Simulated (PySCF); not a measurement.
²⁹Si chemical shifts

[PySCF 2.14: geometry from GFN2-xTB; NMR shieldings at PBE0/pcSseg-1/GIAO; rapidly exchanging positions averaged; relativity neglected; single conformer; gas phase]

Shieldings were converted by a linear fit to measured shifts: ²⁹Si: δ = 279.94 − 0.822σ (rms 8.9 ppm, 72 shifts, 25.8 ppm with the 6 outliers that the fit left out vs TMS, solution or neat liquid). Occasional misses reach two or three times the rms, and more in compound classes unlike the fitted ones.

**Question.** Give the ²⁹Si shifts of `C#C[C@@H]1CC[Si@H]1C=C`, `C=C/C(=C/C#N)[SiH2]F`, `C[C@H]1[SiH2]C(F)=C1C#N`, `C#CC(C)(C#C)[SiH2]C`.

**Answer.** 
| compound | environment | δ (ppm) |
| --- | --- | --- |
| C#C[C@@H]1CC[Si@H]1C=C | silicon bonded to 3 C, H, in a 4-membered ring | -6.9 |
| C=C/C(=C/C#N)[SiH2]F | silicon bonded to C, F, 2 H | -12.4 |
| C[C@H]1[SiH2]C(F)=C1C#N | silicon bonded to 2 C, 2 H, in a 4-membered ring | -28.6 |
| C#CC(C)(C#C)[SiH2]C | silicon bonded to 2 C, 2 H | -25.9 |

**Question.** Order these by ²⁹Si shift, lowest first.
A. N#CC1=CC[SiH2][C@H]1F
B. O=C(Cl)c1sccc1[SiH3]
C. CC#CC1=C[SiH2][C@H]1C
D. C=C/C(=C\C#N)[SiH2]F

**Answer.** B (-71.1 ppm, silicon bonded to C, 3 H), C (-40.9 ppm, silicon bonded to 2 C, 2 H, in a 4-membered ring), A (-32.6 ppm, silicon bonded to 2 C, 2 H, in a 5-membered ring), D (-11.6 ppm, silicon bonded to C, F, 2 H).

Timing: 8 timed runs behind this (PBE0/pcSseg-1 NMR shielding; inputs of 14 to 18 atoms) needed 25 s to 1.9 min of wall time each (median 46 s), on one thread of Arm Neoverse N1 or Arm Neoverse V1 (where recorded). Some hosts were shared, so the times are rough.
